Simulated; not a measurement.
Born–Oppenheimer molecular dynamics of CH7Cl2NSi (12 atoms, charge 0, multiplicity 1). It starts from a rough guess of a transition structure, not a stationary point.

Level of theory: UKS B3LYP/STO-3G.

```yaml
ensemble: NVE (velocity Verlet)
time_step: 0.5 fs
steps_asked: 150
starting_velocities_drawn_for: 300 K
seed: 478028
```

Frames 5 fs apart, positions in Å, forces in eV/Å.

Velocities at 15.0 fs (Å/ps):

```
Si -1.17 -3.66 -11.55
N -5.57 -0.09 7.20
C 4.05 4.39 8.64
Cl 4.29 -4.18 3.00
Cl -2.46 5.36 -0.25
H 4.59 2.20 -12.22
H -0.91 13.11 7.97
H -9.73 1.81 30.19
H 5.70 -3.42 8.67
H -4.35 7.95 -18.89
H 0.47 -14.63 15.44
H 1.97 2.15 -9.03
```

```xyz
12
Properties=species:S:1:pos:R:3:forces:R:3 time_fs=15.0 energy_less_start_eV=-0.235 T=482
Si -0.377 0.771 0.992 -1.22 2.58 1.93
N -0.119 0.123 -0.675 -0.38 -2.56 -3.89
C 0.331 -1.417 -0.777 -1.06 0.68 -0.83
Cl 0.951 0.271 2.555 0.44 -0.18 0.12
Cl -1.356 2.762 1.203 0.27 -1.14 -0.09
H -1.499 -0.035 1.448 -0.03 -0.04 -0.22
H 0.745 1.118 -0.665 -0.72 -0.57 0.63
H 0.843 1.719 0.193 0.49 -0.04 -0.24
H -1.013 0.182 -1.356 1.71 0.02 1.43
H 0.475 -1.760 -1.847 0.00 0.85 0.85
H -0.496 -2.069 -0.376 0.78 0.52 0.19
H 1.286 -1.525 -0.229 -0.28 -0.12 0.13
12
Properties=species:S:1:pos:R:3:forces:R:3 time_fs=20.0 energy_less_start_eV=-0.164 T=427
Si -0.387 0.765 0.947 -0.88 2.89 4.40
N -0.137 0.101 -0.665 3.12 -1.91 -0.65
C 0.337 -1.390 -0.748 0.24 1.57 0.24
Cl 0.973 0.249 2.569 -0.37 -0.03 -0.66
Cl -1.367 2.784 1.201 0.35 -1.49 -0.23
H -1.503 -0.044 1.377 -0.26 -0.12 0.09
H 0.665 1.101 -0.566 0.15 -0.62 -0.40
H 0.849 1.716 0.291 0.10 -0.27 -0.54
H -0.941 0.178 -1.270 -1.91 0.25 -1.65
H 0.448 -1.628 -1.797 0.15 -0.32 -0.87
H -0.394 -2.062 -0.296 -0.52 -0.22 0.29
H 1.310 -1.520 -0.236 -0.18 0.28 -0.01
12
Properties=species:S:1:pos:R:3:forces:R:3 time_fs=25.0 energy_less_start_eV=-0.213 T=465
Si -0.405 0.783 0.938 -0.18 2.52 4.43
N -0.127 0.052 -0.682 -1.95 1.39 -1.53
C 0.342 -1.342 -0.722 0.20 -1.91 -1.64
Cl 0.993 0.228 2.579 -0.90 0.00 -0.90
Cl -1.376 2.797 1.198 0.26 -1.42 -0.22
H -1.548 -0.067 1.318 0.28 0.34 0.05
H 0.622 0.945 -0.574 0.64 -0.46 -1.61
H 0.872 1.651 0.282 -0.55 -0.30 0.20
H -1.003 0.197 -1.334 1.75 -0.33 0.75
H 0.446 -1.546 -1.831 -0.02 -0.76 1.19
H -0.345 -2.055 -0.184 0.10 0.56 -0.76
H 1.317 -1.457 -0.232 0.36 0.38 0.05
12
Properties=species:S:1:pos:R:3:forces:R:3 time_fs=30.0 energy_less_start_eV=-1.230 T=1249
Si -0.422 0.824 0.965 2.52 2.95 2.18
N -0.131 0.021 -0.717 -0.62 1.64 -0.49
C 0.357 -1.325 -0.718 1.75 -2.45 0.06
Cl 1.007 0.206 2.584 -1.13 -0.19 -0.50
Cl -1.384 2.800 1.193 -0.28 -0.85 0.04
H -1.550 -0.032 1.271 -0.09 -0.09 0.03
H 0.673 0.661 -0.922 -0.12 0.08 -0.94
H 0.771 1.532 0.339 -0.52 0.52 1.19
H -0.889 0.182 -1.396 -0.87 -0.02 -1.03
H 0.456 -1.646 -1.744 0.29 -0.77 -0.91
H -0.323 -1.982 -0.187 -0.45 -0.56 0.44
H 1.360 -1.316 -0.231 -0.48 -0.26 -0.07
12
Properties=species:S:1:pos:R:3:forces:R:3 time_fs=35.0 energy_less_start_eV=-1.302 T=1307
Si -0.424 0.887 1.013 0.51 0.27 1.86
N -0.146 0.021 -0.773 1.18 1.44 -5.54
C 0.394 -1.361 -0.721 -1.37 -3.22 -0.19
Cl 1.013 0.183 2.585 -1.17 -0.31 -0.14
Cl -1.393 2.798 1.189 -0.90 -0.03 0.31
H -1.554 -0.004 1.230 0.13 -0.06 -0.07
H 0.675 0.397 -1.437 -1.36 0.83 2.25
H 0.665 1.565 0.559 2.04 1.36 -1.12
H -0.886 0.124 -1.562 -0.37 -0.76 1.34
H 0.518 -1.883 -1.726 -0.01 0.97 0.92
H -0.342 -1.979 -0.139 0.90 0.15 -0.04
H 1.355 -1.234 -0.218 0.42 -0.64 0.41
12
Properties=species:S:1:pos:R:3:forces:R:3 time_fs=40.0 energy_less_start_eV=-1.605 T=1540
Si -0.413 0.956 1.074 4.21 1.02 -0.95
N -0.149 0.036 -0.900 -1.93 -3.53 0.52
C 0.418 -1.444 -0.718 0.43 2.41 1.83
Cl 1.011 0.158 2.585 -1.16 -0.23 0.02
Cl -1.409 2.795 1.187 -1.45 0.78 0.55
H -1.531 0.012 1.175 0.31 0.11 0.01
H 0.511 0.367 -1.593 1.78 1.79 -1.28
H 0.832 1.794 0.615 -1.59 -1.56 -0.19
H -1.028 -0.094 -1.521 0.39 0.18 0.84
H 0.590 -1.978 -1.637 0.04 -0.29 -1.15
H -0.243 -1.996 -0.059 -0.66 -0.41 0.27
H 1.375 -1.293 -0.157 -0.37 -0.28 -0.48
12
Properties=species:S:1:pos:R:3:forces:R:3 time_fs=45.0 energy_less_start_eV=-1.369 T=1358
Si -0.371 1.031 1.129 1.89 -1.55 -0.97
N -0.161 0.006 -1.031 1.86 -1.57 1.69
C 0.441 -1.497 -0.694 -0.55 1.64 -1.49
Cl 1.001 0.132 2.585 -0.92 0.10 0.15
Cl -1.434 2.797 1.188 -1.51 1.32 0.71
H -1.442 0.049 1.125 0.06 0.01 0.14
H 0.479 0.593 -1.767 -1.95 -2.18 1.39
H 0.740 1.741 0.595 0.64 -0.10 -0.86
H -1.131 -0.259 -1.379 0.40 0.75 -0.94
H 0.645 -2.063 -1.661 -0.56 0.45 1.12
H -0.227 -2.053 0.025 -0.05 0.64 -1.06
H 1.384 -1.404 -0.156 0.69 0.48 0.12
12
Properties=species:S:1:pos:R:3:forces:R:3 time_fs=50.0 energy_less_start_eV=-1.388 T=1373
Si -0.312 1.095 1.176 1.57 -1.50 -1.51
N -0.156 -0.063 -1.126 -2.86 -4.41 5.36
C 0.462 -1.507 -0.689 0.37 3.21 -1.38
Cl 0.986 0.106 2.586 -0.44 0.47 0.38
Cl -1.469 2.808 1.194 -0.84 1.18 0.75
H -1.340 0.088 1.104 -0.17 -0.09 0.06
H 0.226 0.513 -1.830 2.26 1.06 -2.92
H 0.761 1.642 0.377 0.06 0.04 0.07
H -1.175 -0.278 -1.388 1.13 0.26 -0.10
H 0.608 -2.111 -1.571 0.18 -0.72 -0.97
H -0.268 -2.011 -0.055 -0.39 0.13 0.46
H 1.457 -1.423 -0.171 -0.88 0.38 -0.21
12
Properties=species:S:1:pos:R:3:forces:R:3 time_fs=55.0 energy_less_start_eV=-1.388 T=1374
Si -0.242 1.145 1.210 1.22 -0.72 -2.93
N -0.165 -0.173 -1.161 1.76 2.94 -2.17
C 0.478 -1.470 -0.719 -2.60 -1.56 -2.29
Cl 0.967 0.083 2.590 0.15 0.52 0.76
Cl -1.509 2.827 1.206 0.00 0.58 0.73
H -1.266 0.119 1.096 0.08 0.23 -0.08
H 0.227 0.330 -2.112 0.00 -1.93 2.76
H 0.825 1.573 0.176 -1.33 -0.27 1.68
H -1.141 -0.297 -1.476 -1.10 -1.11 0.13
H 0.589 -2.235 -1.562 0.32 0.89 0.77
H -0.340 -1.907 -0.085 1.08 0.10 0.25
H 1.423 -1.345 -0.196 0.41 0.33 0.38
12
Properties=species:S:1:pos:R:3:forces:R:3 time_fs=60.0 energy_less_start_eV=-1.206 T=1233
Si -0.164 1.188 1.223 -3.62 -1.16 0.95
N -0.167 -0.249 -1.213 -2.88 1.73 -0.73
C 0.460 -1.452 -0.777 0.92 -2.09 4.04
Cl 0.949 0.064 2.599 0.55 0.53 0.99
Cl -1.550 2.850 1.222 0.89 -0.07 0.73
H -1.185 0.188 1.067 -0.13 -0.07 -0.26
H 0.332 -0.130 -2.083 0.56 1.59 -2.57
H 0.696 1.480 0.238 2.30 1.07 -2.13
H -1.188 -0.506 -1.512 1.49 0.34 0.20
H 0.646 -2.245 -1.490 0.27 -0.58 -0.89
H -0.237 -1.821 -0.024 0.05 -1.01 0.50
H 1.394 -1.208 -0.196 -0.39 -0.28 -0.82
12
Properties=species:S:1:pos:R:3:forces:R:3 time_fs=65.0 energy_less_start_eV=-1.091 T=1144
Si -0.109 1.224 1.235 -0.93 0.50 -3.08
N -0.190 -0.293 -1.296 1.19 1.01 -3.31
C 0.452 -1.482 -0.774 1.97 -2.93 2.61
Cl 0.935 0.049 2.614 0.57 0.52 1.00
Cl -1.585 2.872 1.243 1.41 -0.49 0.74
H -1.130 0.243 0.979 -0.02 -0.13 -0.23
H 0.394 -0.308 -2.261 -2.01 1.14 1.49
H 0.864 1.555 0.078 -1.11 -0.14 1.85
H -1.111 -0.692 -1.558 -1.40 0.21 -1.03
H 0.743 -2.292 -1.513 -0.60 0.58 0.65
H -0.083 -1.918 0.106 -0.16 -0.01 -0.80
H 1.367 -1.108 -0.322 1.09 -0.25 0.11
12
Properties=species:S:1:pos:R:3:forces:R:3 time_fs=70.0 energy_less_start_eV=-1.380 T=1364
Si -0.065 1.262 1.225 -2.88 -0.37 -1.11
N -0.217 -0.325 -1.417 -2.63 -1.83 1.32
C 0.485 -1.553 -0.723 2.36 2.42 -1.83
Cl 0.924 0.037 2.636 0.22 0.79 0.60
Cl -1.610 2.892 1.270 1.74 -0.79 0.71
H -1.070 0.279 0.840 0.41 0.19 -0.05
H 0.189 -0.234 -2.371 1.39 -0.16 -0.80
H 0.886 1.635 0.214 0.36 0.33 0.06
H -1.161 -0.773 -1.748 0.64 0.70 0.75
H 0.739 -2.296 -1.472 -0.07 -0.95 -0.49
H 0.007 -2.043 0.124 -0.69 0.43 0.38
H 1.484 -1.102 -0.444 -0.85 -0.78 0.45
```

Of the whole run (75 fs, mean temperature of the second half 1333 K): The conserved energy stayed within 0.49 meV per atom of its start (net change -0.23 meV per atom), so the integration is sound. The system heated up, since it started high on the potential surface and ran downhill. A run of 0.075 ps of so small a system gives no equilibrium averages. The orbitals stay closed-shell, which can raise the energy where a bond breaks towards radicals; this wasn't checked here. Limits of this set-up: minimal basis.

The run took 3.9 min on 1 thread of AMD EPYC 9R45 96-Core Processor (Zen 5), on a shared host, peak memory 0.19 GiB.
